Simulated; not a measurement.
```xyz
14

C     1.298   -0.171   -0.788
B    -0.100   -0.158   -0.077
C    -1.116   -1.335   -0.255
C    -0.497    1.040    0.851
O     0.380    2.147    0.960
H     2.093   -0.228   -0.031
H     1.451   -1.002   -1.478
H     1.475    0.768   -1.326
H    -2.023   -1.262    0.349
H    -0.636   -2.298   -0.051
H    -1.415   -1.386   -1.310
H    -0.714    0.618    1.851
H    -1.470    1.426    0.513
H     1.274    1.841    0.795
```

Charge 0, multiplicity 1.

Problem. List the r2SCAN/def2-TZVPP orbital energies in eV (the Gaussian-basis code of the program). (An estimate is asked.)

Solution. The calculation gave: Occupied: -515.45, -273.57, -272.47, -272.34, -180.03, -26.55, -18.80, -17.82, -17.25, -12.91, -11.27, -11.01, -10.77, -10.23, -9.82, -9.76, -9.33, -7.88, -7.25, -6.24. Lowest empty: -1.00, 0.64, 1.31, 2.26, 2.77, 2.82, 3.07, 3.18.
